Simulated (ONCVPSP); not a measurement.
## PBE ONCV dataset for I (Z = 53), scalar-relativistic all-electron reference.

ONCVPSP 4.0.1 input, shortened (lines: element, Z, core and valence counts, functional; n l f; lmax; l rc ep ncon nbas qcut; lloc lpopt rc5 dvloc0; l nproj debl; icmod fcfact rcfact), PBE, scalar-relativistic:

```
  I 53.00    9    2        4      upf
    1    0    2.00
    2    0    2.00
    2    1    6.00
    3    0    2.00
    3    1    6.00
    3    2   10.00
    4    0    2.00
    4    1    6.00
    4    2   10.00
    5    0    2.00
    5    1    2.00
    2
    0    1.30    0.00    4    8    5.70
    1    1.95    0.00    5    8    4.90
    2    2.05    0.16    4    9    4.10
    0    5    1.30    0.00
    0    0    0.60
    1    3    3.00
    2    3    1.90
    3    4.75    1.05
```

All-electron outer shells of the reference configuration (PBE, scalar-relativistic, ld1.x):

| shell | level (eV) | outermost node (bohr) | outermost maximum (bohr) |
| --- | --- | --- | --- |
| 4p | -159.82 | 0.37 | 0.72 |
| 4d | -82.38 | 0.35 | 0.77 |
| 5s | -46.46 | 0.88 | 1.66 |
| 5p | -34.29 | 0.95 | 1.88 |

(1) Does the generator finish with these settings?

Results:

(1) No. ONCVPSP 4.0.1 stopped with "optimize: ERROR ps0norm > uunorm, code will stop": the continuity conditions at rc already need more norm inside rc than the all-electron wave has, so norm conservation cannot be met. It happened in the s channel.

The ONCVPSP run behind this lasted 0.2 s of wall time on one thread (processor not recorded).
